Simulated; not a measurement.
Results of a calculation; reference values are marked as such.
Fm98+, configuration [He].

Code: a radial shooting solver on a logarithmic mesh with Libxc functionals. Model: Dirac Kohn-Sham, BLYP, spin-unpolarised, spherical densities, finite nucleus; Fermi nuclear charge, rms radius 5.89 fm (estimated from 0.836 A^(1/3) + 0.57 fm).

Energy parts (eV):
total: -320171.72
kinetic: 460818.57
electron-nucleus: -783137.96
Hartree: 4406.88
exchange-correlation: -2259.21

Orbitals (lengths in bohr, moments of r in powers of bohr):
| orbital | occ. | eigenvalue (eV) | <1/r> | small-component weight |
|---|---|---|---|---|
| 1s1/2 | 2 | -158177.1 | 144.0 | 1.56e-01 |

The highest occupied level is 1s1/2 at -158177 eV. For comparison, the ionisation energy in NIST's Atomic Spectra Database is 158171 eV (theoretical). In exact Kohn-Sham theory the highest level is minus the ionisation energy, but local and semilocal functionals leave it too shallow, through self-interaction and a potential that decays too fast; potentials with the right tail come closer.

Run time: the calculation behind this needed 0.01 s on one thread (processor not recorded).
